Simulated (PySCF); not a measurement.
Match each property card to its molecule.

Structures:
1. `O=C1OCCCO1`
2. `C=CO[Si@H](Cl)C[SiH2]Cl`
3. `[CH3][GaH][CH3]`
4. `FC(F)c1ccccc1`
5. `N#CC#CF`

Card P (geometry PBE0-D3(BJ)/def2-SVP):
* Rotational constant B (linear): 2.065 GHz
* Static isotropic polarisability (B3LYP/def2-SVPD): 40.9 au
* Vertical ionisation energy (ΔSCF B3LYP/def2-SVPD): 11.37 eV
* HOMO energy (B3LYP/def2-SVPD): -8.70 eV
* Isotropic shieldings of nuclei other than C and H, by class (GIAO PBE0/pcSseg-1): -43 (1 N), 384 (1 F) ppm
* Strongest line among the 10 lowest singlet transitions (TDDFT B3LYP/def2-SVPD): S4/S5 at 7.05 eV (176 nm, f = 0.034 summed over these states)
* Lowest singlet excitation (TDDFT B3LYP/def2-SVPD): 5.39 eV (230 nm, f = 0.000)

Card Q (geometry PBE0-D3(BJ)/def2-SVP):
- Rotational constants A, B, C: 3.637, 1.088, 0.968 GHz
- Static isotropic polarisability (B3LYP/def2-SVPD): 81.5 au
- Vertical ionisation energy (ΔSCF B3LYP/def2-SVPD): 9.59 eV
- Largest of the computed one-bond spin–spin couplings (means over like bonds) (B3LYP/pcJ-1, spin–dipole term left out for some pairs): 19F–13C -297.1 (×2), 13C–1H +185.8, 13C–1H +168.4 (×2), 13C–1H +167.6, 13C–1H +167.3 (×2) Hz
- Dipole moment (B3LYP/def2-SVPD): 2.45 D
- Lowest triplet excitation (Tamm–Dancoff) (TDA B3LYP/def2-SVPD): 4.10 eV
- 13C chemical shifts (computed TMS as zero) by class (GIAO CAM-B3LYP/pcSseg-1): 145.9 (1 C), 140.3 (1 C), 137.7 (2 C), 136.0 (2 C), 120.8 (1 C) ppm

Card R (geometry PBE0-D3(BJ)/def2-SVP):
- Rotational constants A, B, C: 16.293, 5.067, 4.060 GHz
- Dipole moment (PBE0-D3(BJ)/def2-SVP): 0.67 D

Card S (geometry GFN2-xTB):
- Rotational constants A, B, C: 1.401, 0.488, 0.375 GHz
- Static isotropic polarisability (PBE0/def2-SVPD): 117.7 au
- 13C chemical shifts (computed TMS as zero) by class (GIAO PBE0/pcSseg-1): 150.3 (1 C), 102.4 (1 C), 11.6 (1 C) ppm
- Isotropic shieldings of nuclei other than C and H, by class (GIAO PBE0/pcSseg-1): 194 (1 O), 355 (1 Si), 368 (1 Si), 903 (1 Cl), 987 (1 Cl) ppm
- Point group: C1

Card T (geometry GFN2-xTB):
* Rotational constants A, B, C: 5.034, 2.756, 1.907 GHz
* Static isotropic polarisability (PBE0/def2-SVPD): 56.3 au
* Lowest singlet excitation (TDDFT PBE0/def2-SVPD): 6.82 eV (182 nm, f = 0.000)
* Point group: Cs
* Isotropic shieldings of nuclei other than C and H, by class (GIAO PBE0/pcSseg-1): 1 (1 O), 188 (2 O) ppm
* Lowest triplet excitation (Tamm–Dancoff) (TDA PBE0/def2-SVPD): 6.35 eV

Each SMILES stands for a single optimised conformer of the isolated species, non-relativistic unless stated. Electronic properties by PySCF. NMR classes are plain means over equivalent atoms (diastereotopic ones count apart unless rotation or inversion swaps them), as if these changed places fast.

Which card belongs to which structure?

P = 5, Q = 4, R = 3, S = 2, T = 1. What ties each card to its structure:
- 1 (card T), C4H6O3, monoisotopic mass 102.0 u, 7 heavy atoms: point group Cs; an asymmetric top with C = 1.907 GHz; polarisability 56.3 au for 54 electrons.
- 2 (card S), C3H8Cl2OSi2, monoisotopic mass 185.9 u, 8 heavy atoms: 3 C in 3 classes; the least shielded carbon (150.3 ppm) is a vinylic carbon bearing oxygen; an asymmetric top with C = 0.375 GHz, the lowest such constant on the cards; polarisability 117.7 au for 96 electrons.
- 3 (card R), C2H7Ga, monoisotopic mass 100.0 u, 3 heavy atoms: an asymmetric top with C = 4.060 GHz, the highest such constant on the cards; dipole 0.67 D.
- 4 (card Q), C7H6F2, monoisotopic mass 128.0 u, 9 heavy atoms: 7 C in 5 classes; the least shielded carbon (145.9 ppm) is a substituted aromatic carbon; an asymmetric top with C = 0.968 GHz; polarisability 81.5 au for 66 electrons; dipole 2.45 D.
- 5 (card P), C3FN, monoisotopic mass 69.0 u, 5 heavy atoms: a linear rotor with B = 2.065 GHz; polarisability 40.9 au for 34 electrons.

Wall-clock times: PBE0/pcSseg-1 NMR shielding (3 runs, 5 to 16 atoms), 3 to 65 s each; PBE0-D3(BJ)/def2-SVP geometry optimisation (3 runs, 5 to 15 atoms), 13 to 74 s each; CAM-B3LYP/pcSseg-1 NMR shielding (15 atoms), 30 s; TDDFT PBE0/def2-SVPD (2 runs, 13 to 16 atoms), 22 s to 1.9 min each; B3LYP/pcJ-1 indirect spin-spin coupling (15 atoms), 73 s; TDDFT B3LYP/def2-SVPD (2 runs, 5 to 15 atoms), 9 s to 3.2 min each. They ran on one thread of various Arm Neoverse and Intel Xeon processors (where recorded). Each time covers all that its run computed. Some hosts were shared with other jobs, which can slow a run.
